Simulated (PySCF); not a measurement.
Members of one series of related molecules.

All values: PBE0/pcSseg-1 (PySCF) at GFN2-xTB geometries, gas phase, one conformer each.

Question: Rank by LUMO energy, highest first.
A. `C=Cc1cc2[nH]ccc2s1`
B. `[nH]1ccc2c1cc(O)s2`
C. `O=Cc1cc2[nH]ccc2s1`
D. `OCC1=CC2=C(C=CN2)S1`

Answer: B (0.29 eV), D (-0.39 eV), A (-1.04 eV), C (-1.82 eV).

Question: Rank by the highest IAO charge on any atom, highest value first.
A. `c1cc2c(cc(C=C)s2)[nH]1`
B. `O=Cc1cc2[nH]ccc2s1`
C. `Oc1cc2[nH]ccc2s1`

Answer: C (+0.373 e), B (+0.339 e), A (+0.292 e).

All values together:

```tsv
SMILES	formula	μ (D)	HOMO (eV)	LUMO (eV)	lowest IAO charge (e)	highest IAO charge (e)	lowest Hirshfeld charge (e)	highest Hirshfeld charge (e)
Oc1cc2[nH]ccc2s1	C6H5NOS	3.74	-5.38	0.29	-0.466 (O)	+0.373 (H)	-0.190 (O)	+0.189 (H)
O=Cc1cc2[nH]ccc2s1	C7H5NOS	6.62	-6.41	-1.82	-0.419 (O)	+0.339 (S)	-0.250 (O)	+0.161 (H)
OCc1cc2[nH]ccc2s1	C7H7NOS	4.13	-5.88	-0.39	-0.547 (O)	+0.346 (H)	-0.241 (O)	+0.157 (H)
C=Cc1cc2[nH]ccc2s1	C8H7NS	3.04	-5.58	-1.04	-0.330 (C)	+0.292 (H)	-0.113 (C)	+0.157 (H)
```

Conformers: `[OH:1][c:2]1[cH:3][c:4]2[nH:5][cH:6][cH:7][c:8]2[s:9]1` with H–O1–C2–C3 0°; `[O:1]=[CH:2][c:3]1[cH:4][c:5]2[nH:6][cH:7][cH:8][c:9]2[s:10]1` with O1–C2–C3–C4 180°; `[OH:1][CH2:2][c:3]1[cH:4][c:5]2[nH:6][cH:7][cH:8][c:9]2[s:10]1` with H–O1–C2–C3 -53°, O1–C2–C3–C4 84°; `[CH2:1]=[CH:2][c:3]1[cH:4][c:5]2[nH:6][cH:7][cH:8][c:9]2[s:10]1` with C1–C2–C3–C4 180°.

Cost: 4 timed runs behind this (PBE0/pcSseg-1 NMR shielding; inputs of 14 to 17 atoms) took 25 to 40 s of wall time each, on one thread of Arm Neoverse V2 (where recorded). Some hosts were shared with other jobs.
